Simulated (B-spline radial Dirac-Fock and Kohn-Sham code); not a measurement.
X-ray form factors of seaborgium in several charge states

Level of theory: configuration-average Dirac-Fock orbitals; an atomic code on a B-spline grid.

Configurations: Sg³⁷⁺ [Xe] 4f14 5d1; Sg⁶⁰⁺ [Kr] 4d10; Sg⁶¹⁺ [Kr] 4d9; Sg⁶³⁺ [Kr] 4d7. The first column is f₀ of Sg³⁷⁺, the others are differences from it.

```tsv
s (Å⁻¹)	Sg³⁷⁺	Δ Sg⁶⁰⁺	Δ Sg⁶¹⁺	Δ Sg⁶³⁺
0	69.000	-23.000	-24.000	-26.000
0.1	68.576	-22.698	-23.691	-25.679
0.2	67.333	-21.818	-22.792	-24.742
0.3	65.353	-20.434	-21.377	-23.266
0.4	62.764	-18.658	-19.559	-21.365
0.5	59.719	-16.624	-17.473	-19.177
0.7	52.900	-12.327	-13.049	-14.505
0.9	46.030	-8.457	-9.034	-10.207
1.1	39.824	-5.493	-5.924	-6.808
1.4	32.249	-2.762	-2.998	-3.491
```

Values without a named source are computed, but for edge energies of neutral atoms, which are taken from tables.
